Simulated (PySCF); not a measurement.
PySCF input (TPSSh/def2-TZVPD):

```python
from pyscf import gto, scf, dft

mol = gto.M(
    atom='''
    C     0.58240357   -0.78592018    0.41261046
    C    -0.80110020   -0.41460288    0.65693758
    Cl   -1.63767238    0.16900667   -0.90370451
    Cl    1.79932945    0.40702807    0.39008991
    H     0.86121799   -1.73769746   -0.01329177
    H    -0.90412970    0.41499987    1.34907487
    H    -1.39307878   -1.26675440    0.97837705
    ''',
    basis='def2-tzvpd',
    charge=0,
    spin=1,
    verbose=4,
)

mf = dft.UKS(mol, xc='tpssh').density_fit(auxbasis='def2-universal-jkfit')
mf.grids.level = 3
mf.conv_tol = 1e-9
mf.max_cycle = 100
mf.max_memory = 1500
mf.kernel()
if not mf.converged:
    mf = mf.newton()
    mf.kernel(mf.make_rdm1())
for _ in range(2):
    mo, _, stable, _ = mf.stability(return_status=True)
    if stable:
        break
    mf.kernel(mf.make_rdm1(mo, mf.mo_occ))
mf.analyze()
```

Output:

```
PySCF version 2.14.0

[INPUT] verbose = 4
[INPUT] num. atoms = 7
[INPUT] num. electrons = 49
[INPUT] charge = 0
[INPUT] spin (= nelec alpha-beta = 2S) = 1
[INPUT] symmetry False subgroup None
[INPUT] Mole.unit = angstrom
[INPUT] Symbol           X                Y                Z      unit          X                Y                Z       unit  Magmom
[INPUT]  1 C      0.582403570000  -0.785920180000   0.412610460000 AA    1.100583241269  -1.485173895969   0.779720765531 Bohr   0.0
[INPUT]  2 C     -0.801100200000  -0.414602880000   0.656937580000 AA   -1.513859976334  -0.783485893656   1.241432107135 Bohr   0.0
[INPUT]  3 Cl    -1.637672380000   0.169006670000  -0.903704510000 AA   -3.094752279965   0.319376319525  -1.707754021434 Bohr   0.0
[INPUT]  4 Cl     1.799329450000   0.407028070000   0.390089910000 AA    3.400239868364   0.769171577310   0.737163093856 Bohr   0.0
[INPUT]  5 H      0.861217990000  -1.737697460000  -0.013291770000 AA    1.627466134648  -3.283772286752  -0.025117805011 Bohr   0.0
[INPUT]  6 H     -0.904129700000   0.414999870000   1.349074870000 AA   -1.708557514085   0.784236096030   2.549382025833 Bohr   0.0
[INPUT]  7 H     -1.393078780000  -1.266754400000   0.978377050000 AA   -2.632537364143  -2.393818883088   1.848864671060 Bohr   0.0

nuclear repulsion = 188.185049091666
number of shells = 73
number of NR pGTOs = 281
number of NR cGTOs = 193
basis = def2-tzvpd
ecp = {}

******** <class 'pyscf.df.df_jk.DFUKS'> ********
method = DFUKS
initial guess = minao
damping factor = 0
level_shift factor = 0
DIIS = <class 'pyscf.scf.diis.CDIIS'>
diis_start_cycle = 1
diis_space = 8
diis_damp = 0
SCF conv_tol = 1e-09
SCF conv_tol_grad = None
SCF max_cycles = 100
direct_scf = False
number electrons alpha = 25  beta = 24
XC library pyscf.dft.libxc version 7.1.2
    S. Lehtola, C. Steigemann, M. J. T. Oliveira, and M. A. L. Marques,  SoftwareX 7, 1–5 (2018)
XC functionals = tpssh
    V. N. Staroverov, G. E. Scuseria, J. Tao, and J. P. Perdew,  J. Chem. Phys. 119, 12129 (2003)
radial grids:
    Treutler-Ahlrichs [JCP 102, 346 (1995); DOI:10.1063/1.469408] (M4) radial grids

becke partition: Becke, JCP 88, 2547 (1988); DOI:10.1063/1.454033
pruning grids: <function nwchem_prune>
grids dens level: 3
symmetrized grids: False
atomic radii adjust function: <function treutler_atomic_radii_adjust>
small_rho_cutoff = 0
Set gradient conv threshold to 3.16228e-05
tot grids = 95424
******** <class 'pyscf.df.df.DF'> ********
auxbasis = def2-universal-jkfit
init E= -998.70607638995
  alpha nocc = 25  HOMO = -0.19607494112859  LUMO = -0.0462429081906796
  beta  nocc = 24  HOMO = -0.334344887224478  LUMO = -0.19607494112859

[...]
  beta  nocc = 24  HOMO = -0.287425211407329  LUMO = -0.116572447349295
  HOMO = -0.219839044932  LUMO = -0.116572447349  gap/eV = 2.81003
Extra cycle  E= -998.460133583269  delta_E= -4.55e-12  |g|= 8.62e-06  |ddm|= 1.74e-05
converged SCF energy = -998.460133583269  <S^2> = 0.75682378  2S+1 = 2.0068122
uhf_internal: lowest eigs of H = [0.2797244  0.28118752 0.33393332]
<class 'pyscf.df.df_jk.DFUKS'> wavefunction is stable in the internal stability analysis
**** SCF Summaries ****
Total Energy =                        -998.460133583268544
Nuclear Repulsion Energy =             188.185049091665803
One-electron Energy =                -1749.492796006763911
Two-electron Energy =                  562.847613331829621
Two-electron Coulomb Energy =          631.355727057776107
DFT Exchange-Correlation Energy =      -68.508113725946487
HOMO-LUMO gap [eV] =                     2.810027249791352
**** MO energy ****
                             alpha | beta                alpha | beta
MO #1   energy= -101.403503314257  | -101.40264797402   occ= 1 | 1
MO #2   energy= -101.366848898778  | -101.365644548576  occ= 1 | 1
MO #3   energy= -10.1999949295488  | -10.1932147772473  occ= 1 | 1
MO #4   energy= -10.1922412496008  | -10.1857673419456  occ= 1 | 1
MO #5   energy= -9.40429930181467  | -9.40358129436647  occ= 1 | 1
MO #6   energy= -9.36789645610553  | -9.36686975127503  occ= 1 | 1
MO #7   energy= -7.15163330400656  | -7.15161537170961  occ= 1 | 1
MO #8   energy= -7.14504632503092  | -7.14214330022692  occ= 1 | 1
MO #9   energy= -7.14231020065066  | -7.14187648170784  occ= 1 | 1
MO #10  energy= -7.11721413520952  | -7.11409416468028  occ= 1 | 1
MO #11  energy= -7.10653726323759  | -7.10566540889455  occ= 1 | 1
MO #12  energy= -7.10617501348774  | -7.10551491276249  occ= 1 | 1
MO #13  energy= -0.883371737012766 | -0.872121583417087 occ= 1 | 1
MO #14  energy= -0.823198508945453 | -0.818191148131447 occ= 1 | 1
MO #15  energy= -0.721124333151025 | -0.709275273251091 occ= 1 | 1
MO #16  energy= -0.602678893829903 | -0.587010002174505 occ= 1 | 1
MO #17  energy= -0.494073807502492 | -0.489385486874937 occ= 1 | 1
MO #18  energy= -0.454186421997242 | -0.44788566936559  occ= 1 | 1
MO #19  energy= -0.425764979939767 | -0.40811304610573  occ= 1 | 1
MO #20  energy= -0.408501408310888 | -0.404165501729921 occ= 1 | 1
MO #21  energy= -0.361222354828431 | -0.342033012885774 occ= 1 | 1
MO #22  energy= -0.318496527101045 | -0.316959538119508 occ= 1 | 1
MO #23  energy= -0.29355616671363  | -0.2899951784609   occ= 1 | 1
MO #24  energy= -0.289686136612121 | -0.287425211407329 occ= 1 | 1
MO #25  energy= -0.219839044931867 | -0.116572447349295 occ= 1 | 0
MO #26  energy= -0.0127094839289444 | -0.00365984185113711 occ= 0 | 0
MO #27  energy= -0.0030617945462938 | 0.00944324185206353 occ= 0 | 0
MO #28  energy= 0.00780284355128385 | 0.0124136282401802 occ= 0 | 0
MO #29  energy= 0.0234637004810906 | 0.0260638691720679 occ= 0 | 0
MO #30  energy= 0.0303560477195566 | 0.0325682167415499 occ= 0 | 0
MO #31  energy= 0.0410432372847677 | 0.0443371295838093 occ= 0 | 0
MO #32  energy= 0.0615638621731938 | 0.0646372563020695 occ= 0 | 0
MO #33  energy= 0.0642017080875918 | 0.0662393998134965 occ= 0 | 0
MO #34  energy= 0.0753096162273768 | 0.0789320861108878 occ= 0 | 0
MO #35  energy= 0.0810903130879768 | 0.0848202514519449 occ= 0 | 0
MO #36  energy= 0.0910889630094063 | 0.0951136704494572 occ= 0 | 0
MO #37  energy= 0.105357711356383  | 0.107194175312785  occ= 0 | 0
MO #38  energy= 0.109142909686428  | 0.111473580283118  occ= 0 | 0
MO #39  energy= 0.119822330344725  | 0.123233156787555  occ= 0 | 0
MO #40  energy= 0.136385883405203  | 0.141535361903781  occ= 0 | 0
MO #41  energy= 0.148967719934027  | 0.154284906557507  occ= 0 | 0
MO #42  energy= 0.171923729723622  | 0.174476033100678  occ= 0 | 0
MO #43  energy= 0.180333848259414  | 0.183455284779802  occ= 0 | 0
MO #44  energy= 0.187006374193396  | 0.190086971291835  occ= 0 | 0
MO #45  energy= 0.205054390463962  | 0.208913666564381  occ= 0 | 0
MO #46  energy= 0.211340270957103  | 0.216938369142253  occ= 0 | 0
MO #47  energy= 0.21557910499955   | 0.219196437121749  occ= 0 | 0
MO #48  energy= 0.226232147216584  | 0.228400199896505  occ= 0 | 0
MO #49  energy= 0.235368771068179  | 0.242326284972874  occ= 0 | 0
MO #50  energy= 0.244446254814144  | 0.246593359400323  occ= 0 | 0
MO #51  energy= 0.249214662965265  | 0.254455257163046  occ= 0 | 0
MO #52  energy= 0.253783574057993  | 0.258270073909476  occ= 0 | 0
MO #53  energy= 0.262102879412056  | 0.265012572536695  occ= 0 | 0
MO #54  energy= 0.27090334041961   | 0.275712608311444  occ= 0 | 0
MO #55  energy= 0.276515864578431  | 0.28163044622677   occ= 0 | 0
MO #56  energy= 0.292921903077391  | 0.297020403489336  occ= 0 | 0
MO #57  energy= 0.297138286848519  | 0.300483597271893  occ= 0 | 0
MO #58  energy= 0.308323133393469  | 0.312979581266973  occ= 0 | 0
MO #59  energy= 0.311309265449202  | 0.316758453979262  occ= 0 | 0
MO #60  energy= 0.321566310532757  | 0.32650602223831   occ= 0 | 0
MO #61  energy= 0.328322545446839  | 0.335554562449026  occ= 0 | 0
MO #62  energy= 0.340334079968064  | 0.342985302290849  occ= 0 | 0
MO #63  energy= 0.35661831921629   | 0.358927522299432  occ= 0 | 0
MO #64  energy= 0.361760597227645  | 0.363596602120298  occ= 0 | 0
MO #65  energy= 0.37073423770187   | 0.374007866554169  occ= 0 | 0
MO #66  energy= 0.388454335044684  | 0.391883096242845  occ= 0 | 0
MO #67  energy= 0.400178795240972  | 0.402669973377165  occ= 0 | 0
MO #68  energy= 0.416690836810507  | 0.420826799033492  occ= 0 | 0
MO #69  energy= 0.419683373451744  | 0.423495824172149  occ= 0 | 0
MO #70  energy= 0.453859051625061  | 0.459574416207305  occ= 0 | 0
MO #71  energy= 0.462026463211636  | 0.466681349177989  occ= 0 | 0
MO #72  energy= 0.483811766408933  | 0.488692980497483  occ= 0 | 0
MO #73  energy= 0.491504158442378  | 0.501554430974946  occ= 0 | 0
MO #74  energy= 0.520510545724022  | 0.5316119620511    occ= 0 | 0
MO #75  energy= 0.531857065754668  | 0.536173596485708  occ= 0 | 0
MO #76  energy= 0.543098018649344  | 0.548693349228917  occ= 0 | 0
MO #77  energy= 0.560016018440122  | 0.566974473229515  occ= 0 | 0
MO #78  energy= 0.573230361073191  | 0.583521279936402  occ= 0 | 0
MO #79  energy= 0.579754646294926  | 0.585692174229802  occ= 0 | 0
MO #80  energy= 0.598761949398202  | 0.601805834637269  occ= 0 | 0
MO #81  energy= 0.600646656412606  | 0.604037277965781  occ= 0 | 0
MO #82  energy= 0.614576172009411  | 0.62004053175965   occ= 0 | 0
MO #83  energy= 0.638178434381244  | 0.643403917576942  occ= 0 | 0
MO #84  energy= 0.643733489202206  | 0.651953239007545  occ= 0 | 0
MO #85  energy= 0.66269225574894   | 0.667599478632145  occ= 0 | 0
MO #86  energy= 0.668405847463077  | 0.673059916457244  occ= 0 | 0
MO #87  energy= 0.682283032411498  | 0.685715481017127  occ= 0 | 0
MO #88  energy= 0.689480131074322  | 0.694017748924796  occ= 0 | 0
MO #89  energy= 0.695857353687441  | 0.705363333600368  occ= 0 | 0
MO #90  energy= 0.712040814401499  | 0.716510550831809  occ= 0 | 0
MO #91  energy= 0.728320834658283  | 0.735427102184807  occ= 0 | 0
MO #92  energy= 0.746879849770965  | 0.752424575863442  occ= 0 | 0
MO #93  energy= 0.766246368219999  | 0.772428349318937  occ= 0 | 0
MO #94  energy= 0.791079695590957  | 0.794438752851841  occ= 0 | 0
MO #95  energy= 0.809077475387728  | 0.818340746848224  occ= 0 | 0
MO #96  energy= 0.83565689363173   | 0.842019253189947  occ= 0 | 0
MO #97  energy= 0.85945569357351   | 0.864864765985159  occ= 0 | 0
MO #98  energy= 0.903144295322576  | 0.91590120982264   occ= 0 | 0
MO #99  energy= 0.91065121100241   | 0.922986105857979  occ= 0 | 0
MO #100 energy= 0.945552908675246  | 0.963104982280214  occ= 0 | 0
MO #101 energy= 1.01212905297471   | 1.02470895054147   occ= 0 | 0
MO #102 energy= 1.10110383148246   | 1.11222457178404   occ= 0 | 0
MO #103 energy= 1.14795594462629   | 1.15659665096401   occ= 0 | 0
MO #104 energy= 1.19267929262179   | 1.20935179115155   occ= 0 | 0
[...]
```

It need not be the lowest isomer of its formula.
